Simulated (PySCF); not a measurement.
Where the electron goes

Compound: 1,1,2,2-tetrabromoethane, C₂H₂Br₄.
Z-matrix (Å and degrees, PBE0-D3(BJ)/def2-SVP geometry), rows numbered from 1:
```
Br
C   1  1.9241
Br  2  1.9357  1  111.88
C   2  1.5190  1  113.72  3  -125.19
Br  4  1.9360  2  109.85  1   -67.14
Br  4  1.9240  2  113.74  1    59.14
H   2  1.0967  1  106.37  3   115.28
H   4  1.0968  2  108.63  1   177.36
```

Computed with TDDFT wB97X-D/def2-SVPD, vertical, gas phase, core orbitals frozen in the response (PySCF). Relativistic effects, spin–orbit coupling among them, are left out although an element past zinc is present.

Frontier orbitals with the atoms that hold most of them (Löwdin shares over 4%, at most four atoms; ? is withheld):

```csv
orbital,ε (eV),atoms
LUMO+2,1.31,"Br6 33%, Br1 33%, C4 12%, C2 12%"
LUMO+1,0.26,"Br3 34%, Br5 33%, C2 14%, C4 14%"
LUMO,0.14,"Br6 24%, Br1 24%, C4 14%, C2 14%"
HOMO,-10.08,?
HOMO-1,-10.17,?
HOMO-2,-10.29,"Br1 43%, Br6 43%, C2 4%, C4 4%"
HOMO-3,-10.56,"Br5 37%, Br3 37%, Br1 6%, Br6 6%"
```

**Question.** Give the leading atoms of the HOMO-1.

**Answer.** Br6 (bonded to C) 26%; Br1 (bonded to C) 26%; Br5 (bonded to C) 21%; Br3 (bonded to C) 21%.

**Question.** Give the leading atoms of the HOMO.

**Answer.** Br1 (bonded to C) 26%; Br6 (bonded to C) 26%; Br3 (bonded to C) 22%; Br5 (bonded to C) 22%.

**Question.** The HOMO–LUMO gap is 10.23 eV. Where does the response calculation put the lowest singlet, and from which orbitals?

**Answer.** S1 is at 5.59 eV (f = 0.017), 4.64 eV below the gap, made of HOMO-1→LUMO (53%), HOMO→LUMO+1 (21%). Its leading pair isn't HOMO and LUMO; the energies of that pair differ by 10.31 eV. Without the coupling terms of the response equations the lowest excitation would equal the gap.

Next come S2 at 5.60 eV (f 0.011), HOMO→LUMO (69%), HOMO-1→LUMO+1 (10%); S3 at 5.68 eV (f 0.0032), HOMO-2→LUMO (70%), HOMO-3→LUMO+1 (13%); S4 at 5.75 eV (f 0.0029), HOMO-3→LUMO (32%), HOMO-1→LUMO+1 (32%), HOMO-4→LUMO+1 (13%); S5 at 5.77 eV (f 0.0016), HOMO→LUMO+1 (38%), HOMO-4→LUMO (17%), HOMO-3→LUMO+1 (13%).

One conformer stands for the species.

Time and hardware: the TDDFT wB97X-D/def2-SVPD run behind this (8 atoms in its input) took 4.6 min of wall time on one thread (processor not recorded).
